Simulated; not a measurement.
Polarisabilities and homonuclear dispersion coefficients (atomic units). Level of theory: scalar-relativistic Kohn-Sham, LDA (Slater exchange, Perdew-Wang correlation), spin-polarised, spherical densities, finite nucleus; open shells are filled with parallel spins first (spin-orbit coupling, left out, can overturn this in heavy ions); Fermi nuclear charge, rms radius of each element as measured or else 0.836 A^(1/3) + 0.57 fm (a radial shooting solver on a logarithmic mesh with Libxc functionals). Response by self-consistent Sternheimer equations with the Hartree and adiabatic LDA kernel, the relativistic mass of each level held fixed and spin-orbit coupling left out. For heavy and open-shell atoms this level of theory can miss by tens of per cent. "Uncoupled" leaves out the induced potential. Quadrupole and octupole values are given only where no p, d or f shell is open.

[
 {"species": "C3+", "configuration": "[He] 2s1", "alpha1 (bohr^3)": "2.999", "alpha1, uncoupled": "3.540", "alpha2 (bohr^5)": "1.697", "alpha3 (bohr^7)": "4.262", "C6": "2.307", "C8": "11.10", "recommended alpha1": "-"},
 {"species": "Sc", "configuration": "[Ar] 3d1 4s2", "alpha1 (bohr^3)": "114.7", "alpha1, uncoupled": "220.3", "alpha2 (bohr^5)": "-", "alpha3 (bohr^7)": "-", "C6": "1398", "C8": "-", "recommended alpha1": "97 +/- 10"},
 {"species": "Re", "configuration": "[Xe] 4f14 5d5 6s2", "alpha1 (bohr^3)": "58.93", "alpha1, uncoupled": "119.6", "alpha2 (bohr^5)": "-", "alpha3 (bohr^7)": "-", "C6": "683.3", "C8": "-", "recommended alpha1": "62 +/- 3"},
 {"species": "Si", "configuration": "[Ne] 3s2 3p2", "alpha1 (bohr^3)": "41.93", "alpha1, uncoupled": "62.11", "alpha2 (bohr^5)": "-", "alpha3 (bohr^7)": "-", "C6": "343.2", "C8": "-", "recommended alpha1": "37.3 +/- 0.7"},
 {"species": "Cf", "configuration": "[Rn] 5f10 7s2", "alpha1 (bohr^3)": "118.4", "alpha1, uncoupled": "218.9", "alpha2 (bohr^5)": "-", "alpha3 (bohr^7)": "-", "C6": "1700", "C8": "-", "recommended alpha1": "122 +/- 20"},
 {"species": "N", "configuration": "[He] 2s2 2p3", "alpha1 (bohr^3)": "8.191", "alpha1, uncoupled": "10.18", "alpha2 (bohr^5)": "-", "alpha3 (bohr^7)": "-", "C6": "28.01", "C8": "-", "recommended alpha1": "7.4 +/- 0.2"},
 {"species": "Eu+", "configuration": "[Xe] 4f7 6s1", "alpha1 (bohr^3)": "71.49", "alpha1, uncoupled": "107.9", "alpha2 (bohr^5)": "-", "alpha3 (bohr^7)": "-", "C6": "616.5", "C8": "-", "recommended alpha1": "-"},
 {"species": "Lu", "configuration": "[Xe] 4f14 5d1 6s2", "alpha1 (bohr^3)": "133.9", "alpha1, uncoupled": "280.1", "alpha2 (bohr^5)": "-", "alpha3 (bohr^7)": "-", "C6": "1553", "C8": "-", "recommended alpha1": "137 +/- 7"},
 {"species": "Sg+", "configuration": "[Rn] 5f14 6d3 7s2", "alpha1 (bohr^3)": "34.99", "alpha1, uncoupled": "66.77", "alpha2 (bohr^5)": "-", "alpha3 (bohr^7)": "-", "C6": "377.8", "C8": "-", "recommended alpha1": "-"}
]

Recommended values: Schwerdtfeger and Nagle, table of static dipole polarisabilities (2023 update), measured or computed.

Cost: 9 timed runs behind this took 0.09 to 2.4 s of wall time each (median 1.3 s), on one thread (processor not recorded).
